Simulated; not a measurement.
Ideal-gas functions of C$_{2}$H$_{3}$ClFSi (`[CH]=C[SiH](F)Cl`) radical at 600 K and 1 bar, from a frequency run at PBE0-D4/def2-TZVP.

Molar mass 109.58 g/mol, point group C1 (symmetry number 1), electronic degeneracy 2, moments of inertia 109.617, 226.428, 305.909 u Å². Harmonic wavenumbers (cm⁻¹, unscaled): 65, 176, 203, 240, 337, 553, 622, 722, 811, 822, 882, 893, 914, 1155, 1649, 2278, 3117, 3239.

Use S(trans) = R[1.5 ln M + 2.5 ln T − 1.1517]; rotational temperatures θ = 24.2544 K / I; S(rot) = R[ln(√π/σ · √(T³/θAθBθC)) + 1.5]; for each mode x = 1.438777 ν̃/T, S = R[x/(eˣ − 1) − ln(1 − e⁻ˣ)] and H = RT x/(eˣ − 1); 1 cm⁻¹ = 0.0119627 kJ/mol; R = 8.31446 J/(mol·K).

Task: By hand: the entropy, in J/(mol·K).

Result: Translation 182.0. Rotation: θ = 0.2213, 0.1071, 0.0793 K, giving 123.1. Vibration, mode by mode: 23.78, 15.55, 14.38, 13.02, 10.31, 6.55, 5.72, 4.72, 3.98, 3.90, 3.48, 3.41, 3.28, 2.08, 0.80, 0.23, 0.04, 0.03, in all 115.3. Electronic 5.8. Sum 426.2 J/(mol·K).

Task: By hand: H − E and G − E in kJ/mol, counted from the electronic energy.

Result: Zero-point energy ½ × 18678 × 0.0119627 = 111.7; thermal vibration 34.8; translation, rotation and pV give 4 RT = 20.0. H − E = 166.5 kJ/mol, and G − E = 166.5 − 600 × 426.2/1000 = -89.2 kJ/mol.

Vibration gives 27 % of the entropy, 23.8 J/(mol·K) of it from the mode under 150 cm⁻¹: soft modes count most, and the harmonic formula is weakest for them. The sum counts one conformer and one mirror image; others add a mixing term.

Wall times of runs on this molecule (8 atoms): PBE0-D4/def2-TZVP relaxation, 36 s; PBE0-D4/def2-TZVP vibrational analysis, 1.7 min. They ran on 4 threads of Arm Neoverse V2. The hosts were shared with other jobs. The program was a development build.
